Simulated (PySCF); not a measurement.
Geometry:
```json
{"atom": "C1", "x (Å)": "2.687", "y (Å)": "-0.276", "z (Å)": "-0.232"}
{"atom": "C2", "x (Å)": "1.498", "y (Å)": "-0.441", "z (Å)": "-0.424"}
{"atom": "Ge3", "x (Å)": "-0.356", "y (Å)": "-0.676", "z (Å)": "-0.715"}
{"atom": "C4", "x (Å)": "-1.317", "y (Å)": "0.747", "z (Å)": "0.302"}
{"atom": "F5", "x (Å)": "-1.087", "y (Å)": "0.671", "z (Å)": "1.616"}
{"atom": "F6", "x (Å)": "-2.641", "y (Å)": "0.631", "z (Å)": "0.119"}
{"atom": "F7", "x (Å)": "-0.962", "y (Å)": "1.971", "z (Å)": "-0.102"}
{"atom": "H8", "x (Å)": "3.739", "y (Å)": "-0.127", "z (Å)": "-0.063"}
{"atom": "H9", "x (Å)": "-0.819", "y (Å)": "-2.032", "z (Å)": "-0.178"}
{"atom": "H10", "x (Å)": "-0.690", "y (Å)": "-0.489", "z (Å)": "-2.198"}
```

Geometry: PBE0-D3(BJ)/def2-SVP; GIAO shifts from PySCF, gas phase, non-relativistic, averaged over equivalent atoms.

At PBE0/pcSseg-1 (158 basis functions, 14 s wall time on 1 thread of an Arm Neoverse V2, shared host):
| atoms | δ (ppm) |
| --- | --- |
| C4 | 134.3 |
| C1 | 106.3 |
| C2 | 79.5 |
| Ge3 | -206.9 |
| F5/F6/F7 | -64.5 |
| H9/H10 | 4.55 |
| H8 | 2.34 |

Scale: ¹³C (σ = 184.41 ppm), ¹H (σ = 31.27 ppm) against TMS; ⁷³Ge (σ = 1330.28 ppm) against GeMe4; ¹⁹F (σ = 177.25 ppm) against CFCl3 (reference shieldings calculated alike).

Predict the values at HF/pcSseg-2 on the same geometry.

## Answers


```csv
atoms,δ at HF/pcSseg-2,change
C4,120.5,-13.8
C1,112.2,+5.9
C2,79.7,+0.2
Ge3,-176.2,+30.7
F5/F6/F7,-45.7,+18.8
H9/H10,4.26,-0.29
H8,2.64,+0.30
```

Chemical shifts δ = σref − σ; ¹³C (191.47 ppm) and ¹H (31.68 ppm) against TMS; ⁷³Ge (1492.80 ppm) against GeMe4; ¹⁹F (245.28 ppm) vs CFCl3, all at this level.

The largest change is at Ge3 (germanium bonded to 2 C, 2 H). Cost: 321 basis functions, 29 s wall time on 1 thread of an Arm Neoverse V2, shared host. The order of the carbon signals is the same at both levels.

Relativistic effects, spin–orbit coupling among them, are left out; they matter for Ge and for the light atoms bonded to it. Unscaled 19F shifts against computed CFCl3 carry errors that often reach 10 to 50 ppm.
